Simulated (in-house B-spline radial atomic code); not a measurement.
Checks on a self-consistent run for Cf IX (Cf8+), [Ar] (3d3/2)4 (3d5/2)5 4s2 4p6 4d10 4f14 5s2 5p6 5d10 5f5 6s2 6p6. Level of theory: Dirac-Hartree-Fock, average of the jj configuration, Fermi nucleus of rms radius 5.84348 fm; calculated with a B-spline radial code for spherical atoms.

```json
{"orbital": "1s1/2", "q": "2", "ε (Eh)": "-5006.52874", "<1/r>": "137.73", "<r²>": "0.00021806", "small-component weight": "0.14777"}
{"orbital": "2s1/2", "q": "2", "ε (Eh)": "-973.28482", "<1/r>": "35.3662", "<r²>": "0.00317269", "small-component weight": "0.035323"}
{"orbital": "2p1/2", "q": "2", "ε (Eh)": "-940.18824", "<1/r>": "35.3233", "<r²>": "0.00215716", "small-component weight": "0.035497"}
{"orbital": "2p3/2", "q": "4", "ε (Eh)": "-746.22710", "<1/r>": "24.5288", "<r²>": "0.00330812", "small-component weight": "0.02921"}
{"orbital": "3s1/2", "q": "2", "ε (Eh)": "-259.51838", "<1/r>": "12.8141", "<r²>": "0.0204623", "small-component weight": "0.012317"}
{"orbital": "3p1/2", "q": "2", "ε (Eh)": "-244.62050", "<1/r>": "12.7217", "<r²>": "0.018264", "small-component weight": "0.012283"}
{"orbital": "3p3/2", "q": "4", "ε (Eh)": "-198.24637", "<1/r>": "9.85354", "<r²>": "0.0242212", "small-component weight": "0.010436"}
{"orbital": "3d3/2", "q": "4", "ε (Eh)": "-175.42519", "<1/r>": "9.74265", "<r²>": "0.0180163", "small-component weight": "0.010301"}
{"orbital": "3d5/2", "q": "5", "ε (Eh)": "-166.39076", "<1/r>": "9.16987", "<r²>": "0.0198287", "small-component weight": "0.0097892"}
{"orbital": "4s1/2", "q": "2", "ε (Eh)": "-74.51179", "<1/r>": "5.5141", "<r²>": "0.0928682", "small-component weight": "0.0046029"}
{"orbital": "4p1/2", "q": "2", "ε (Eh)": "-67.52756", "<1/r>": "5.40874", "<r²>": "0.0917548", "small-component weight": "0.0045088"}
{"orbital": "4p3/2", "q": "4", "ε (Eh)": "-54.81423", "<1/r>": "4.44954", "<r²>": "0.116417", "small-component weight": "0.0038413"}
{"orbital": "4d3/2", "q": "4", "ε (Eh)": "-43.80559", "<1/r>": "4.27631", "<r²>": "0.11326", "small-component weight": "0.0036209"}
{"orbital": "4d5/2", "q": "6", "ε (Eh)": "-41.44793", "<1/r>": "4.11208", "<r²>": "0.120768", "small-component weight": "0.003508"}
{"orbital": "4f5/2", "q": "6", "ε (Eh)": "-26.93478", "<1/r>": "3.84945", "<r²>": "0.109003", "small-component weight": "0.0031156"}
{"orbital": "4f7/2", "q": "8", "ε (Eh)": "-26.22369", "<1/r>": "3.7712", "<r²>": "0.112867", "small-component weight": "0.003036"}
{"orbital": "5s1/2", "q": "2", "ε (Eh)": "-21.43583", "<1/r>": "2.48643", "<r²>": "0.381538", "small-component weight": "0.0015586"}
{"orbital": "5p1/2", "q": "2", "ε (Eh)": "-18.45392", "<1/r>": "2.38136", "<r²>": "0.40632", "small-component weight": "0.0014656"}
{"orbital": "5p3/2", "q": "4", "ε (Eh)": "-15.16111", "<1/r>": "2.02983", "<r²>": "0.509352", "small-component weight": "0.00123"}
{"orbital": "5d3/2", "q": "4", "ε (Eh)": "-10.61844", "<1/r>": "1.82658", "<r²>": "0.605142", "small-component weight": "0.0010309"}
{"orbital": "5d5/2", "q": "6", "ε (Eh)": "-10.08904", "<1/r>": "1.75665", "<r²>": "0.645824", "small-component weight": "0.00098096"}
{"orbital": "5f5/2", "q": "2.1429", "ε (Eh)": "-5.13328", "<1/r>": "1.39318", "<r²>": "0.98514", "small-component weight": "0.00064899"}
{"orbital": "5f7/2", "q": "2.8571", "ε (Eh)": "-5.03693", "<1/r>": "1.36588", "<r²>": "1.02027", "small-component weight": "0.00062836"}
{"orbital": "6s1/2", "q": "2", "ε (Eh)": "-6.77992", "<1/r>": "1.12805", "<r²>": "1.60223", "small-component weight": "0.00045593"}
{"orbital": "6p1/2", "q": "2", "ε (Eh)": "-5.65662", "<1/r>": "1.05149", "<r²>": "1.82072", "small-component weight": "0.00040818"}
{"orbital": "6p3/2", "q": "4", "ε (Eh)": "-4.89030", "<1/r>": "0.911214", "<r²>": "2.27812", "small-component weight": "0.0003312"}
```

Electron-electron repulsion V_ee = 11115.9343 hartree.

Q: What total energy follows from the eigenvalues?

A: The eigenvalues count the repulsion twice, so E = Σqε - V_ee = -21771.731 - 11115.934 = -32887.665 hartree; the run printed -32887.665.

Q: Does the Dirac virial theorem hold?

A: For a point nucleus E = -2c²Σq·w, with w the small-component weight. Here Σq·w = 0.87444 and c = 137.0360, so the ratio E/(-2c²Σq·w) is 1.001396; the finite nucleus accounts for the departure from 1.

Q: What diamagnetic shielding (Lamb formula) and susceptibility (Langevin formula) do the radii give?

A: σ = (α²/3)Σq<1/r> = 875.54/(3·137.036²) = 15541 ppm, and χ = -0.79199×10⁻⁶·Σq<r²> = -27.59×10⁻⁶ cm³/mol with Σq<r²> = 34.832 bohr². Both are non-relativistic formulas without the paramagnetism of open shells; for so heavy an element the full relativistic shielding is larger by tens of per cent and can be twice as large.

Timing: the calculation behind this took 2.8 s of wall time on one thread (processor not recorded).
